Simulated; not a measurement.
All-electron atom: Ir4+ in [Xe] 4f14 5d5. Calculated with a radial shooting solver on a logarithmic mesh with Libxc functionals: non-relativistic Kohn-Sham, LDA (Slater exchange, Perdew-Wang correlation), spin-polarised, spherical densities, point nucleus; open shells are filled with parallel spins first (spin-orbit coupling, left out, can overturn this in heavy ions); relativity is left out, which matters for an element this heavy.

Normalised radial functions P(r) = r R(r), r in bohr:

| r | 5d up |
|---|---|
| 0.002015 | 0.0000 |
| 0.003104 | 0.0001 |
| 0.004743 | 0.0004 |
| 0.007247 | 0.0012 |
| 0.01107 | 0.0038 |
| 0.01692 | 0.0117 |
| 0.02586 | 0.0334 |
| 0.03951 | 0.0849 |
| 0.06038 | 0.1805 |
| 0.09226 | 0.2868 |
| 0.141 | 0.2570 |
| 0.2154 | -0.0649 |
| 0.3292 | -0.4319 |
| 0.503 | -0.2380 |
| 0.7686 | 0.4788 |
| 1.175 | 0.9250 |
| 1.795 | 0.7055 |
| 2.743 | 0.2490 |
| 4.191 | 0.0312 |

5d up: eigenvalue -53.310 eV, 2 radial nodes at r = 0.202, 0.588 bohr, <r> = 1.46 bohr, 90 % of the charge inside 2.17 bohr.

Run time: the run behind this took 0.26 s (wall time) on one thread (processor not recorded).
